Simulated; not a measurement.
Reactions of CH$_{6}$OSn (`O[CH2][SnH3]`).

Computed with an electronic-structure code on PBE0-D4/def2-TZVP structures; ΔE is electronic, products minus reactants. CCSD(T)/CBS is the MP2 limit (def2-TZVPP, def2-QZVPP) plus CCSD(T) − MP2 in def2-TZVPP, frozen cores. This one scheme is used for every species. DFT in def2-TZVPP. Elements past krypton have def2 core potentials. For Se, Sn outer-core shells are correlated without core-valence functions, which leaves a few kJ/mol of doubt a bond. Scalar relativity is left out up to krypton. One conformer a species, not always the lowest.

| reaction | CCSD(T)/CBS(def2) (kJ/mol) |
| --- | --- |
| `O[CH2][SnH3]` + `OC(F)CF` → `FC[CH](F)[SnH3]` + `OCO` | ? |
| `O[CH2][SnH3]` + `CCNC` → `CC[NH][SnH3]` + `CCO` | -66 |
| `O[CH2][SnH3]` + `NC(S)[SiH2]Cl` → `O[CH2][SnH2][Cl]` + `NC([SiH3])S` | -6 |
| `O[CH2][SnH3]` + `CNC` → `CN(C)CO` + `[SnH4]` | -11 |
| `O[CH2][SnH3]` + `OB[SiH3]` → `OCOB[SiH3]` + `[SnH4]` | 15 |
| `O[CH2][SnH3]` + `O[SiH2][SiH3]` → `O[SiH2][SiH2][SnH3]` + CH₃OH | ? |
| `O[CH2][SnH3]` + H₂Se → `[SeH][SnH3]` + CH₃OH | -114 |

(1) Fill in the missing values. (An estimate is asked.)

Largest T1 diagnostic: 0.014, for `OB[SiH3]`.

Results:

(1) Computed: `O[CH2][SnH3]` + `OC(F)CF` → `FC[CH](F)[SnH3]` + `OCO`: +3.5 kJ/mol; `O[CH2][SnH3]` + `O[SiH2][SiH3]` → `O[SiH2][SiH2][SnH3]` + CH₃OH: -74.3 kJ/mol.

Wall-clock times of runs on species here (3 to 14 atoms): PBE0-D4/def2-TZVPP single point (20 runs), 0.56 to 4.7 s each; PBE0-D4/def2-TZVP vibrational analysis (16 runs), 4.5 s to 3.5 min each. They ran on 2 to 4 threads of various AMD EPYC, Arm Neoverse and Intel Xeon processors (where recorded). Some hosts were shared, so the times are rough. The program was a development build.
